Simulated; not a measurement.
Species: Cd2+. Configuration: [Kr] 4d(3/2: 4, 5/2: 5) 5s1 (not the ground configuration).

Method: Dirac Kohn-Sham, PBE, spin-unpolarised, spherical densities, finite nucleus; Fermi nuclear charge, rms radius 4.6087 fm; computed with a radial shooting solver on a logarithmic mesh with Libxc functionals.

Energy parts (eV):
total: -152235.967
kinetic: 159634.428
electron-nucleus: -368259.412
Hartree: 60577.293
exchange-correlation: -4188.275

Orbitals (lengths in bohr, moments of r in powers of bohr; <r^-3> diverges for s and p1/2):
orbital  occ.  eigenvalue (eV)  <r^-3>
1s1/2       2        -26532.79       -
2s1/2       2        -3959.174       -
2p1/2       2        -3687.519       -
2p3/2       4        -3495.060    3750
3s1/2       2        -757.9961       -
3p1/2       2        -649.1287       -
3p3/2       4        -614.7524   681.8
3d3/2       4        -422.1243   105.6
3d5/2       6        -415.1383   99.10
4s1/2       2        -130.0309       -
4p1/2       2         -94.9907       -
4p3/2       4         -89.0940   116.9
4d3/2       4         -35.1867   11.78
4d5/2       5         -34.4280   10.94
5s1/2       1         -23.1047       -

The highest occupied level is 5s1/2 at -23.105 eV. The density falls to 0.001 e/bohr^3 at r = 3.62 bohr. Summed over all electrons, <r^2> = 32.90 bohr^2, which gives a Langevin (diamagnetic) susceptibility term of -26.1 x 10^-6 cm^3/mol.

Timing: the run behind this needed 0.09 s (wall time) on one thread (processor not recorded).
